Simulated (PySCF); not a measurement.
A calculated (M06-L, PySCF 2.14, cc-pVDZ-X2C, scalar relativity by spin-free X2C-1e) atom or ion has these occupied shells.

| shell | electrons | orbital energy (eV) | rms radius, mean of both spins (bohr) |
| --- | --- | --- | --- |
| 1s α | 1 | -138265.2 | 0.0136 |
| 1s β | 1 | -138265.2 | 0.0136 |
| 2s α | 1 | -26649.2 | 0.0552 |
| 2s β | 1 | -26649.2 | 0.0552 |
| 2p α | 3 | -21768.8 | 0.0531 |
| 2p β | 3 | -21768.7 | 0.0531 |
| 3s α | 1 | -6914.9 | 0.141 |
| 3s β | 1 | -6914.1 | 0.141 |
| 3p α | 3 | -5570.3 | 0.148 |
| 3p β | 3 | -5569.5 | 0.148 |
| 3d α | 5 | -4429.0 | 0.136 |
| 3d β | 5 | -4428.3 | 0.136 |
| 4s α | 1 | -1853.7 | 0.302 |
| 4s β | 1 | -1853.2 | 0.302 |
| 4p α | 3 | -1410.7 | 0.327 |
| 4p β | 3 | -1410.4 | 0.327 |
| 4d α | 5 | -978.54 | 0.342 |
| 4d β | 5 | -978.10 | 0.342 |
| 4f α | 7 | -554.91 | 0.334 |
| 4f β | 7 | -554.17 | 0.334 |
| 5s α | 1 | -434.03 | 0.615 |
| 5s β | 1 | -431.18 | 0.615 |
| 5p α | 3 | -293.41 | 0.691 |
| 5p β | 3 | -289.91 | 0.691 |
| 5d α | 5 | -147.41 | 0.806 |
| 5d β | 5 | -143.53 | 0.806 |
| 6s α | 1 | -69.019 | 1.35 |
| 6s β | 1 | -66.416 | 1.35 |
| 6p α | 3 | -35.443 | 1.70 |
| 6p β | 3 | -33.390 | 1.70 |
| 5f α | 7 | -16.896 | 1.21 |
| 5f β | 3 | -14.947 | 1.21 |
| 7s α | 1 | -10.584 | 3.65 |
| 6d α | 1 | -8.089 | 3.03 |

Question: Name the element and its charge.

Answer: Es⁺ (einsteinium, charge +1), in [Rn] 5f10 6d1 7s1, one real determinant (an excited configuration).
